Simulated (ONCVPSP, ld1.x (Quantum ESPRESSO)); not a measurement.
**Pseudopotentials across the periodic table**

Generated with ld1.x 7.5 (TM, RRKJ, ultrasoft, PAW), atompaw 4.2 or ONCVPSP 4.0.1. The cutoff is in Ry: for ld1.x and atompaw files where the sum of valence levels is converged to 10 mRy in a Bessel basis, for ONCV files where the hardest occupied wave has 1 mHa per electron of residual kinetic energy. The error is the largest all-electron minus pseudo excitation energy over each file’s own four to seven test configurations (ionisations up to +4, promotions, holes and added fractions of an electron), all of which were solved. The labels leave out finer settings (local radius, basis sizes, second energies), which also bear on the numbers. Spin-polarised tests are not counted. The rows are a selection from randomly drawn settings: files with unsolved tests, undetermined cutoffs or missed reference levels are left out.

A true bound ghost makes a file unfit for plane-wave use even where its test errors are small: the radial tests pick states by their node count and pass the ghost by.

```tsv
element	potential	cutoff (Ry)	largest error (meV)	bound ghosts
Si	ultrasoft, LDA (PZ), fully relativistic, rc 1.55/1.90/1.75 (spd), local smoothed, core correction yes, reference 3s2 3p2	15	+23	none
Rb	TM semilocal, PBE, scalar-relativistic, rc 4.20/3.30/4.20 (spd), local d, core correction yes, reference 4d1 5s0 5p0	6	-2.4	none
Sb	ONCV, PBE, scalar-relativistic, rc 2.05/2.25/1.10 (spd), local smoothed, core correction yes, reference 4d10 5s2 5p3, qcut 3.7/3.4/9.4, projectors 2/2/2	89	-139	s, p
Pb	ultrasoft, PBE, scalar-relativistic, rc 1.90/2.15/1.20 (spd), local smoothed, core correction yes, reference 5d10 6s2 6p1.5	80	-62	none
Fm	ONCV, PBE, scalar-relativistic, rc 2.35/2.65/2.80/1.15 (spdf), local smoothed, core correction yes, reference 5f12 6s2 6p6 7s2, qcut 5/4.3/3.3/12, projectors 2/3/3/2	137	-167	s
```

(1) Fill in the row for Cu: ONCV, PBE, scalar-relativistic, rc 2.30/0.85/1.45 (spd), local smoothed, core correction yes, reference 3p6 3d9 4s2, qcut 2.9/17.1/12, projectors 1/2/2.

(2) Fill in the row for Pt: ONCV, PBE, scalar-relativistic, rc 1.35/1.35/1.40 (spd), local smoothed, core correction yes, reference 5s2 5p6 5d9 6s1, qcut 7.3/11.4/7.7, projectors 2/2/2.

## Answers

(1) cutoff 164 Ry, largest error -77 meV, bound ghosts: s.

(2) cutoff 82 Ry, largest error -46 meV, bound ghosts: none.

Run times: 7 timed runs behind this needed 2.4 to 9.1 s of wall time each (median 4.8 s), on one thread (processor not recorded).
